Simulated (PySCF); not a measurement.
C2ClO2Pt, doublet, at a GFN2-xTB geometry (such geometries of metal compounds can be far from the true shape) (the multiplicity is a formal guess) (core potentials on Pt). Base run: DF-PBE0/def2-SVP in PySCF.

Here is a job for PySCF.
```python
from pyscf import gto, scf, dft

mol = gto.M(
    atom='''
Pt    0.00371783   -0.11568907    0.14753649
Cl   -1.93109576   -0.88150464   -0.35251612
O    -0.03880260    1.92335380   -1.90394946
C    -0.07715069    1.69516656   -0.78325718
O     2.83352493   -0.13392077    1.20667018
C     1.77396054   -0.07952286    0.79378428
''',
    basis='def2-svp',
    ecp={'Pt': 'def2-svp'},
    spin=1,
    verbose=4,
)

mf = dft.UKS(mol)
mf.xc = 'pbe0'
mf = mf.density_fit(auxbasis='def2-universal-jkfit')
mf.kernel()
```

The base run was repeated with changes; each row names its change, and settings that it needs were set with it.

```
change                                                           ΔE vs base (eV)  <S^2>  SCF cycles        outcome
---------------------------------------------------------------  ---------------  -----  ----------  -------------
base                                                                        0.00  0.759          17      converged
charge = -1; multiplicity = 1                                              -2.39  0.000          15      converged
charge = 1; multiplicity = 1                                                9.26  0.000          16      converged
reference = restricted open-shell                                           0.04  0.750          14      converged
charge = 1; multiplicity = 3                                                9.98  2.012          27      converged
charge = 2; multiplicity = 2                                               25.33  0.757          21      converged
charge = 0; multiplicity = 4                                                4.19  3.760          34      converged
charge = 1; multiplicity = 3; reference = restricted open-shell            10.06  2.000          22      converged
charge = 0; multiplicity = 6                                                   -      -          50  not converged
```

Open shells are given as the SCF converged; they aren't shown to be the lowest states, and a large step between rows can be another state.

All states are at the same geometry, so the differences are vertical. Another spin state of an ion may lie lower. Anions depend strongly on diffuse functions, and one that lies above the neutral species isn't bound at this level. A row whose <S^2> is well above S(S+1) is a mixture of spin states.
